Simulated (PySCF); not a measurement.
The PySCF input:
```python
from pyscf import gto, scf, dft

mol = gto.M(
    atom='''
B    -0.84490000   -0.56930000    1.19510000
F    -0.12640000    0.22900000    2.01150000
F    -0.59430000   -1.87640000    1.32960000
F    -2.13210000   -0.22540000    1.07980000
C     1.11390000   -0.68050000   -0.54940000
O    -0.21590000   -0.20410000   -0.36920000
C    -0.34680000    1.18180000   -0.66980000
H     1.80810000   -0.16810000    0.12210000
H     1.10740000   -1.74470000   -0.32300000
H     1.40880000   -0.52090000   -1.58830000
H    -0.10490000    1.34040000   -1.72240000
H     0.31000000    1.78400000   -0.03640000
H    -1.38290000    1.45430000   -0.47960000
''',
    basis='def2-sv(p)',
    charge=1,
    spin=1,
    verbose=4,
)

mf = dft.UKS(mol)
mf.xc = 'b3lyp'
mf = mf.density_fit(auxbasis='def2-universal-jkfit')
mf.kernel()
```

**Question.** What is the computed HOMO energy (DF-B3LYP/def2-SV(P) in PySCF)?

**Answer.** -15.56 eV

**Question.** Predict the Mulliken (on the basis functions themselves) charges in atom order from DF-B3LYP/def2-SV(P).

**Answer.** B1 0.25, F2 -0.07, F3 -0.07, F4 -0.06, C5 -0.15, O6 -0.16, C7 -0.15, H8 0.25, H9 0.24, H10 0.23, H11 0.23, H12 0.24, H13 0.24

**Question.** Give the number of basis functions at the level DF-B3LYP/def2-SV(P).

**Answer.** 110

**Question.** What <S^2> does DF-B3LYP/def2-SV(P) give?

**Answer.** 0.754

**Question.** Estimate the total energy that DF-B3LYP/def2-SV(P) returns for this input.

**Answer.** -957.588127 Ry

**Question.** Predict the nuclear repulsion energy from DF-B3LYP/def2-SV(P).

**Answer.** 351.3760 Eh

These values belong to the state on which the SCF converged, which isn't shown to be the lowest.
